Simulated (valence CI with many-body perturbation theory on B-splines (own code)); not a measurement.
# E1 transitions of Og⁸⁵⁺

Level of theory: valence CI with perturbative core correlation (CI+MBPT): five valence electrons over a frozen Dirac-Fock core [Ar] 3d10, radial functions for each j: 11 s, 11 p, 10 d, 8 f, 5 g, 2 h, with the one-electron correlation potential Σ1 (screened to all orders), the two-electron term Σ2, the three-electron term Σ3, Breit, model QED; selected single and double excitations, second order for the rest, scaled by the run's own slope (own B-spline code, finite nucleus).

The last digits are not significant, and no measured levels were compared; by estimate large intervals hold to a few tenths of a per cent, small ones and those within an open d or f shell to about a per cent. Among the levels kept, up to 2300 cm⁻¹ of a level comes from second order outside the variational space, and about a tenth of that is noise between levels of different J, which matters for small intervals. The start configuration was taken from a lighter ion of the sequence.

Lines 201 to 250 of 600 in falling wavelength, among levels below 204.93 Ry, chosen from the strongest by gf and those to the six lowest levels. Wavelengths and rates use the calculated energies. Electric multipoles are in the length gauge, E1 and E2 with the static RPA response of the core. Weak lines are less certain than strong ones. Lines between different terms over intervals too small for the method are left out, as are lines whose strength nearly cancels. The highest levels of a list are the least certain.

Levels are named by their leading jj configuration (3d3/2^4 stands for four electrons in 3d with j = 3/2), which in mixed levels can hold well under half, so a name can repeat and another be missing. Letters in brackets count levels of one name in rising energy.

| λ vac (Å) | Upper | Lower | A (s⁻¹) | S (a.u.) with core polarisation | S without |
| --- | --- | --- | --- | --- | --- |
| 30.26 | (4s 4p1/2^2 4p3/2 4f7/2) J=7/2 [a] | (4s 4p1/2^2 4p3/2 4d5/2) J=7/2 [a] | 1.87e+11 | 2.04e-02 | 2.11e-02 |
| 30.25 | (4s^2 4p1/2 4p3/2 4f7/2) J=3/2 | (4s^2 4p1/2 4p3/2 4d5/2) J=1/2 | 5.74e+11 | 3.14e-02 | 3.25e-02 |
| 30.24 | (4s 4p1/2^2 4p3/2 4f7/2) J=9/2 [a] | (4s 4p1/2^2 4p3/2 4d5/2) J=7/2 [a] | 4.63e+11 | 6.31e-02 | 6.52e-02 |
| 30.19 | (4s 4p1/2^2 4p3/2 4f7/2) J=5/2 [b] | (4s 4p1/2^2 4p3/2 4d5/2) J=5/2 [b] | 5.20e+10 | 4.24e-03 | 4.37e-03 |
| 30.14 | (4s^2 4p1/2 4p3/2 4f7/2) J=3/2 | (4s^2 4p1/2 4p3/2 4d5/2) J=3/2 [b] | 1.73e+11 | 9.32e-03 | 9.65e-03 |
| 29.95 | (4s 4p1/2^2 4p3/2 4f7/2) J=5/2 [a] | (4s 4p1/2^2 4p3/2 4d5/2) J=3/2 [a] | 6.13e+11 | 4.88e-02 | 5.04e-02 |
| 29.93 | (4s^2 4p1/2 4d3/2 4f7/2) J=5/2 [b] | (4s^2 4p1/2 4d3/2 4d5/2) J=3/2 [b] | 5.76e+11 | 4.57e-02 | 4.72e-02 |
| 29.85 | (4s 4p1/2^2 4p3/2 4f7/2) J=5/2 [b] | (4s 4p1/2^2 4p3/2 4d5/2) J=3/2 [b] | 6.00e+11 | 4.73e-02 | 4.88e-02 |
| 29.77 | (4s^2 4p1/2 4d3/2 4f7/2) J=5/2 [b] | (4s^2 4p1/2 4d3/2 4d5/2) J=5/2 [b] | 7.55e+10 | 5.90e-03 | 6.09e-03 |
| 29.73 | (4s^2 4p1/2 4d3/2 4f7/2) J=5/2 [a] | (4s^2 4p1/2 4d3/2 4d5/2) J=3/2 [a] | 6.06e+11 | 4.71e-02 | 4.87e-02 |
| 29.72 | (4s^2 4p1/2^2 4f7/2) J=7/2 | (4s^2 4p1/2^2 4d5/2) J=5/2 | 9.17e+11 | 9.51e-02 | 9.82e-02 |
| 29.72 | (4s^2 4p1/2 4p3/2 4f7/2) J=7/2 [a] | (4s^2 4p1/2 4p3/2 4d5/2) J=5/2 [a] | 4.44e+11 | 4.60e-02 | 4.75e-02 |
| 29.68 | (4s^2 4p1/2 4d3/2 4f7/2) J=9/2 [a] | (4s^2 4p1/2 4d3/2 4d5/2) J=9/2 | 1.09e+11 | 1.40e-02 | 1.45e-02 |
| 29.63 | (4s 4p1/2^2 4p3/2 4f7/2) J=7/2 [a] | (4s 4p1/2^2 4p3/2 4d5/2) J=5/2 [a] | 6.08e+11 | 6.24e-02 | 6.44e-02 |
| 29.61 | (4s^2 4p1/2 4d3/2 4f7/2) J=3/2 | (4s^2 4p1/2 4d3/2 4d5/2) J=1/2 | 6.90e+11 | 3.54e-02 | 3.65e-02 |
| 29.60 | (4s^2 4p1/2 4d3/2 4f7/2) J=7/2 [a] | (4s^2 4p1/2 4d3/2 4d5/2) J=5/2 [a] | 6.00e+11 | 6.14e-02 | 6.34e-02 |
| 29.46 | (4s^2 4p1/2 4d3/2 4f7/2) J=9/2 [a] | (4s^2 4p1/2 4d3/2 4d5/2) J=7/2 [a] | 6.33e+11 | 7.99e-02 | 8.25e-02 |
| 29.38 | (4s^2 4p1/2 4d3/2 4f7/2) J=3/2 | (4s^2 4p1/2 4d3/2 4d5/2) J=3/2 [a] | 3.54e+11 | 1.77e-02 | 1.83e-02 |
| 29.37 | (4s^2 4p1/2 4p3/2 4f7/2) J=5/2 [a] | (4s^2 4p1/2 4p3/2 4d5/2) J=3/2 [a] | 8.70e+11 | 6.53e-02 | 6.75e-02 |
| 29.35 | (4s^2 4p1/2 4d3/2 4f7/2) J=7/2 [a] | (4s^2 4p1/2 4d3/2 4d5/2) J=7/2 [a] | 2.42e+11 | 2.42e-02 | 2.50e-02 |
| 29.34 | (4s^2 4p1/2 4p3/2 4f7/2) J=7/2 [b] | (4s^2 4p1/2 4p3/2 4d5/2) J=5/2 [a] | 3.31e+11 | 3.30e-02 | 3.40e-02 |
| 29.28 | (4s^2 4p1/2 4d3/2 4f7/2) J=5/2 [b] | (4s^2 4p1/2 4p3/2 4f5/2) J=3/2 [b] | 1.51e+11 | 1.12e-02 | 1.16e-02 |
| 29.26 | (4s^2 4p1/2 4d3/2 4f7/2) J=5/2 [a] | (4s^2 4p1/2 4d3/2 4d5/2) J=5/2 [a] | 3.18e+11 | 2.36e-02 | 2.44e-02 |
| 29.26 | (4s 4p1/2^2 4p3/2 4f7/2) J=7/2 [b] | (4s 4p1/2^2 4p3/2 4d5/2) J=7/2 [b] | 8.19e+10 | 8.10e-03 | 8.35e-03 |
| 29.22 | (4s 4p1/2^2 4p3/2 4f7/2) J=9/2 [b] | (4s 4p1/2^2 4p3/2 4d5/2) J=7/2 [b] | 7.48e+11 | 9.22e-02 | 9.52e-02 |
| 29.16 | (4s 4p1/2^2 4p3/2 4f7/2) J=3/2 | (4s 4p1/2^2 4p3/2 4d5/2) J=3/2 [a] | 3.35e+11 | 1.64e-02 | 1.69e-02 |
| 29.11 | (4s 4p1/2^2 4p3/2 4f7/2) J=5/2 [a] | (4s 4p1/2^2 4p3/2 4d5/2) J=5/2 [a] | 2.64e+11 | 1.93e-02 | 1.99e-02 |
| 29.07 | (4s^2 4p1/2 4d3/2 4f7/2) J=11/2 | (4s^2 4p1/2 4d3/2 4d5/2) J=9/2 | 6.41e+11 | 9.32e-02 | 9.63e-02 |
| 29.04 | (4s^2 4p1/2 4d3/2 4f7/2) J=7/2 [b] | (4s^2 4p1/2 4p3/2 4f5/2) J=5/2 [b] | 3.31e+11 | 3.20e-02 | 3.31e-02 |
| 28.87 | (4s^2 4p1/2 4d3/2 4f7/2) J=7/2 [b] | (4s^2 4p1/2 4p3/2 4f5/2) J=7/2 [b] | 5.26e+10 | 4.99e-03 | 5.15e-03 |
| 28.86 | (4s^2 4p1/2 4p3/2 4f7/2) J=11/2 | (4s^2 4p1/2 4p3/2 4d5/2) J=9/2 | 1.01e+12 | 1.43e-01 | 1.48e-01 |
| 28.72 | (4s^2 4p1/2 4p3/2 4f7/2) J=9/2 [b] | (4s^2 4p1/2 4p3/2 4d5/2) J=9/2 | 2.32e+11 | 2.71e-02 | 2.80e-02 |
| 28.71 | (4s 4p1/2^2 4p3/2 4f7/2) J=11/2 | (4s 4p1/2^2 4p3/2 4d5/2) J=9/2 | 9.31e+11 | 1.31e-01 | 1.35e-01 |
| 28.67 | (4s^2 4p1/2 4p3/2 4f7/2) J=9/2 [a] | (4s^2 4p1/2 4p3/2 4d5/2) J=7/2 [a] | 1.13e+12 | 1.32e-01 | 1.36e-01 |
| 28.63 | (4s^2 4p1/2 4d3/2 4f7/2) J=9/2 [b] | (4s^2 4p1/2 4p3/2 4f5/2) J=7/2 [b] | 5.26e+11 | 6.09e-02 | 6.29e-02 |
| 28.53 | (4s^2 4p1/2 4p3/2 4f7/2) J=5/2 [b] | (4s^2 4p1/2 4p3/2 4d5/2) J=5/2 [a] | 3.09e+11 | 2.12e-02 | 2.20e-02 |
| 28.51 | (4s^2 4p1/2 4p3/2 4f7/2) J=7/2 [a] | (4s^2 4p1/2 4p3/2 4d5/2) J=7/2 [a] | 1.31e+11 | 1.20e-02 | 1.24e-02 |
| 28.50 | (4s 4p1/2^2 4p3/2 4f7/2) J=7/2 [b] | (4s 4p1/2^2 4p3/2 4d5/2) J=7/2 [a] | 5.62e+10 | 5.13e-03 | 5.31e-03 |
| 28.46 | (4s 4p1/2^2 4p3/2 4f7/2) J=9/2 [b] | (4s 4p1/2^2 4p3/2 4d5/2) J=7/2 [a] | 2.37e+11 | 2.70e-02 | 2.79e-02 |
| 28.34 | (4s 4p1/2^2 4p3/2 4f7/2) J=9/2 [a] | (4s 4p1/2^2 4p3/2 4d5/2) J=9/2 | 2.20e+11 | 2.47e-02 | 2.55e-02 |
| 28.25 | (4s 4p1/2^2 4p3/2 4f7/2) J=5/2 [b] | (4s 4p1/2^2 4p3/2 4d5/2) J=3/2 [a] | 6.53e+10 | 4.36e-03 | 4.51e-03 |
| 28.16 | (4s^2 4p1/2 4p3/2 4f7/2) J=3/2 | (4s^2 4p1/2 4p3/2 4d5/2) J=3/2 [a] | 2.63e+11 | 1.16e-02 | 1.20e-02 |
| 28.15 | (4s^2 4p1/2 4p3/2 4f7/2) J=7/2 [b] | (4s^2 4p1/2 4p3/2 4d5/2) J=7/2 [a] | 8.30e+10 | 7.31e-03 | 7.56e-03 |
| 28.05 | (4s^2 4p1/2 4p3/2 4f7/2) J=9/2 [b] | (4s^2 4p1/2 4p3/2 4d5/2) J=7/2 [a] | 4.71e+10 | 5.13e-03 | 5.31e-03 |
| 27.94 | (4s 4p1/2^2 4p3/2 4f7/2) J=7/2 [b] | (4s 4p1/2^2 4p3/2 4d5/2) J=5/2 [a] | 7.10e+10 | 6.11e-03 | 6.31e-03 |
| 27.50 | (4s 4p1/2^2 4p3/2 4f7/2) J=5/2 [b] | (4s 4p1/2^2 4p3/2 4d5/2) J=5/2 [a] | 9.08e+10 | 5.59e-03 | 5.77e-03 |
| 25.59 | (4s^2 4p1/2 4d5/2 4f5/2) J=11/2 | (4s^2 4p1/2 4p3/2 4f7/2) J=9/2 [b] | 3.99e+10 | 3.96e-03 | 4.10e-03 |
| 24.68 | (4s^2 4p1/2 4d5/2 4f5/2) J=9/2 [b] | (4s^2 4p1/2 4p3/2 4f7/2) J=7/2 [a] | 1.06e+11 | 7.89e-03 | 8.18e-03 |
| 23.80 | (4s 4p1/2^2 4d3/2 4d5/2) J=5/2 [a] | (4s 4p1/2^2 4p3/2 4d3/2) J=5/2 [b] | 9.18e+10 | 3.66e-03 | 3.79e-03 |
| 23.22 | (4s 4p1/2^2 4d5/2^2) J=5/2 | (4s 4p1/2^2 4p3/2 4d5/2) J=3/2 [b] | 1.08e+12 | 4.00e-02 | 4.15e-02 |

Cost: a run of the calculation behind this took 4.3 min (wall time) on one thread of Arm Neoverse V1. The host was shared, so the time is rough.
